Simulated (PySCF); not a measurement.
Cu(AsH3)(SeMe): 4 charge schemes on one density

Species: Cu(AsH3)(SeMe), CH₆AsCuSe (singlet state).
Geometry (PBE0-D3(BJ)/def2-SVP, Å), atoms numbered from 1 in this order:
```xyz
10
CH6AsCuSe angstrom
Cu     0.3024   -0.8368    0.1293
As     0.3239   -0.8299    2.4311
H      1.0404    0.2691    3.1822
H      0.9260   -1.9934    3.1840
H     -0.9750   -0.7607    3.2020
Se     0.2675   -0.8683   -2.1279
C     -0.3520    0.9735   -2.4372
H     -1.3580    1.1326   -2.0271
H     -0.3911    1.1277   -3.5244
H      0.3406    1.7094   -2.0075
```

Density: PBE0/pcSseg-1 (pcSseg-2 on Cu) (PySCF); schemes: Mulliken, IAO, Hirshfeld and ESP-fitted. Geometry: PBE0-D3(BJ)/def2-SVP; no solvent, vibrations or thermal averaging. The calculation is non-relativistic, for arsenic and selenium too.

Q: What partial charge does each atom carry?

A: In e:

| atom | environment | Mulliken | IAO | Hirshfeld | ESP-fitted |
| --- | --- | --- | --- | --- | --- |
| Cu1 | copper bonded to As and Se | +0.135 | +0.437 | +0.122 | +0.140 |
| As2 | arsenic bonded to Cu and 3 H | -0.047 | +0.130 | +0.204 | +0.155 |
| H3 | hydrogen on As2 | +0.094 | +0.001 | +0.006 | +0.035 |
| H4 | hydrogen on As2 | +0.096 | +0.005 | +0.008 | +0.035 |
| H5 | hydrogen on As2 | +0.094 | 0.000 | +0.006 | +0.032 |
| Se6 | selenium bonded to C and Cu | -0.416 | -0.484 | -0.281 | -0.432 |
| C7 | carbon bonded to Se and 3 H | -0.357 | -0.524 | -0.155 | -0.368 |
| H8 | hydrogen on C7 | +0.132 | +0.142 | +0.027 | +0.114 |
| H9 | hydrogen on C7 | +0.139 | +0.151 | +0.035 | +0.176 |
| H10 | hydrogen on C7 | +0.131 | +0.141 | +0.027 | +0.113 |

Mean size of the charges over all atoms: IAO 0.202 e, Mulliken 0.164 e, ESP-fitted 0.160 e, Hirshfeld 0.087 e. Each set sums to the total charge, 0, to within 0.001 e. The Mulliken scheme counts on each atom the diagonal of the density matrix times the overlap matrix over that atom's basis functions.

Lowest charge. The schemes don't all agree: Mulliken Se6 (-0.416); IAO C7 (-0.524); Hirshfeld Se6 (-0.281); ESP-fitted Se6 (-0.432).

Highest charge. The schemes don't all agree: Mulliken H9 (+0.139); IAO Cu1 (+0.437); Hirshfeld As2 (+0.204); ESP-fitted H9 (+0.176).

Q: How closely do the schemes follow one another over all atoms?

A: Correlation coefficient and root-mean-square difference: IAO with ESP-fitted 0.94, 0.110 e; Mulliken with ESP-fitted 0.94, 0.074 e; Hirshfeld with ESP-fitted 0.91, 0.104 e; Mulliken with IAO 0.89, 0.135 e; IAO with Hirshfeld 0.87, 0.179 e; Mulliken with Hirshfeld 0.76, 0.134 e.

Q: Sum the charges by element, for elements with more than one atom.

A: 
| element | atoms | Mulliken | IAO | Hirshfeld | ESP-fitted |
| --- | --- | --- | --- | --- | --- |
| H | 6 | +0.686 | +0.441 | +0.109 | +0.505 |

Timing: the PBE0/pcSseg-1 Cu:pcSseg-2 NMR shielding run behind this (10 atoms in its input) took 52 s (wall time) on one thread of Arm Neoverse V1, with a peak memory of 1.2 GiB. The host was shared, so the time is rough.
